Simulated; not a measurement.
N IV, 4 electrons, occupied as [He] 2s2 (the NIST ground configuration). All-electron calculation, Dirac Kohn-Sham, AM05, spin-unpolarised, spherical densities, finite nucleus; Fermi nuclear charge, rms radius 2.5582 fm. Program: a radial shooting solver on a logarithmic mesh with Libxc functionals.

Normalised radial functions P(r) = r R(r) (large component), r in bohr:

```
   r/bohr * 2p1/2 (the largest magnitude, 0.952, reaches the edge; | marks zero)
  0.01761 *
  0.02368 *
  0.03184 |*
  0.04315 |*
  0.05801 | *
  0.07799 |   *
   0.1057 |     *
   0.1421 |         *
   0.1911 |               *
   0.2569 |                       *
   0.3482 |                                 *
   0.4681 |                                           *
   0.6293 |                                                   *
   0.8529 |                                                      *
    1.147 |                                                *
    1.542 |                                  *
    2.073 |                 *
    2.809 |     *
    3.777 |*
```

2p1/2 (empty): eigenvalue -56.773 eV, 0 radial nodes, <r> = 1.04 bohr, 90 % of the charge inside 1.69 bohr.

Cost: the run behind this needed 0.03 s on one thread of Arm Neoverse V2. The host was shared, so the time is rough.
